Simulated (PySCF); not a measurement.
Gas-phase reaction: 2 CH₃SiH + 2 CH₂FCF₃ ⇌ 2 CH₃SiF₃ + CH₂CF₂ + C₂H₄

Method: PySCF energies (xtb for GFN2) plus ideal-gas RRHO corrections (1 bar). † marks an energy on the PBE0/def2-TZVP geometry and frequencies; other levels use their own. MP2 freezes the core. All species are closed-shell singlets. B3LYP is the form with VWN-RPA correlation. CH₃SiH: computed as isolated molecules; such fragments, hydroxides, amides, oligomers or adducts are transient or little studied in the gas. MP2 isn't extrapolated to the basis-set limit; its ΔH°(298 K) is -1302.2 kJ in def2-SVP and -1483.2 kJ in def2-TZVPP. The harmonic model lacks anharmonicity and excited electronic states, which grow with temperature; levels with a mode under 35 cm⁻¹ are left out. Internal rotation in CH₃SiH, CH₂FCF₃, CH₃SiF₃ is treated as a harmonic vibration of one conformer, which makes the entropy rough.

```tsv
level	ΔE electronic, kJ	ΔH°(298 K), kJ	ΔS°(298 K), J/K	ΔG°(2500 K), kJ
B3LYP/def2-TZVP†	-1420	-1404	-40	-1300
GFN2-xTB	-1152	-1132	-15	-1086
MP2/def2-SVP†	-1318	-1302	-40	-1198
PBE/def2-SVP	-1188	-1173	-38	-1077
PBE0/def2-QZVP†	-1395	-1379	-40	-1274
PBE0/def2-SVP†	-1199	-1183	-40	-1079
PBE0/def2-TZVP	-1377	-1361	-40	-1257
ωB97M-V/def2-TZVP†	-1402	-1386	-40	-1282
ωB97X-V/def2-TZVP†	-1391	-1375	-40	-1271
```
ΔH° is lowest at B3LYP/def2-TZVP† and highest at GFN2-xTB. No reference value is set beside these.
